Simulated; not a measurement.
Input:

Input:
```yaml
crystal:
  periodic: [false, false, false]
  atoms:
    - {symbol: Ta, position_ang: [0.08377737, 0.15091545, 0.05662965]}
    - {symbol: O, position_ang: [1.29835533, -0.89852219, -0.45810981]}
    - {symbol: F, position_ang: [-0.82470385, -0.77739098, 1.34254634]}
    - {symbol: F, position_ang: [-1.00891733, 0.35198536, -1.39466697]}
basis:
  gaussian:
    orbitals: def2-TZVPD
hamiltonian:
  xc: {name: CAM-B3LYP}
magnetization: {spin_polarized: true, initial_magnetization: 1}
```

**Question.** Which total energy does the run end on?

**Answer.** -332.10372 Eh (CAM-B3LYP/def2-TZVPD). The basis has 163 functions.
